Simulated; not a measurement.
Spin states of PdS, started linear. Each multiplicity (1, 3, 5) was relaxed separately from this start (or a copy with other small noise):

```xyz
2

Pd     0.0050     0.0066    -1.1041
S     -0.0050    -0.0066     1.1041
```

Charge 0. Energies are electronic, without zero-point terms. Only these multiplicities were tried. The multiplicity alone is fixed; the spatial state is the one that the search reached.

Results with B3LYP (VWN5)/def2-TZVP with def2 ECPs (unrestricted):

```json
[
 {"state": "broken-symmetry M_S = 0 state", "ΔE (kcal/mol)": "5.4", "<S²>": "1.01", "point group": "C∞v", "bonding": "same bonds", "Hessian": "minimum"},
 {"state": "triplet", "ΔE (kcal/mol)": "0.0", "<S²>": "2.01", "point group": "C∞v", "bonding": "same bonds", "Hessian": "minimum"},
 {"state": "quintet", "ΔE (kcal/mol)": "51.2", "<S²>": "6.01", "point group": "C∞v", "bonding": "same bonds", "Hessian": "minimum"}
]
```

- broken-symmetry M_S = 0 state: Distances (Å): Pd1–S2 2.119.
- triplet: Distances (Å): Pd1–S2 2.119.
- quintet: Bonds (Å): Pd1–S2 2.188.

Spin–orbit coupling is left out, which matters for heavy atoms.
broken-symmetry M_S = 0 state: With <S²> = 1.01, this M_S = 0 solution mixes singlet and triplet and is not a pure singlet.
